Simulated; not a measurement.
Correlation energies from several functionals, in hartree. Species: Cd [Kr] 4d10 5s2; Hg2+ [Xe] 4f14 5d10; Be [He] 2s2; Kr3+ [Ar] 3d10 4s2 4p3; Be3+ 1s1. Method: non-relativistic Kohn-Sham, exchange-only PBE, spin-polarised, spherical densities, point nucleus; computed with a radial shooting solver on a logarithmic mesh with Libxc functionals. Every spin shell is full or empty, so the densities are truly spherical. Functionals are evaluated on that one density, not self-consistently.

| functional | Cd | Hg2+ | Be | Kr3+ | Be3+ |
|---|---|---|---|---|---|
| PW92 | -4.5483 | -8.2407 | -0.22366 | -3.0846 | -0.037691 |
| VWN5 | -4.5681 | -8.2744 | -0.22440 | -3.0994 | -0.037623 |
| Chachiyo | -4.4872 | -8.1513 | -0.21849 | -3.0391 | -0.037293 |
| PBE | -2.5314 | -4.8545 | -0.084388 | -1.6276 | -0.0061783 |
| PBEsol | -2.8677 | -5.4284 | -0.10348 | -1.8643 | -0.0086399 |
| LYP | -2.4232 | -4.2855 | -0.094955 | -1.6220 | 0 |
| OP (B88) | -2.3482 | -4.2122 | -0.099192 | -1.5611 | 0 |
| TPSS | -2.5342 | -4.8521 | -0.086032 | -1.6310 | 0 |
| B95 | -3.0749 | -6.0248 | -0.092008 | -1.9786 | 0 |

Cost: 5 timed runs behind this took 0.08 to 0.38 s of wall time each (median 0.25 s), on one thread (processor not recorded).
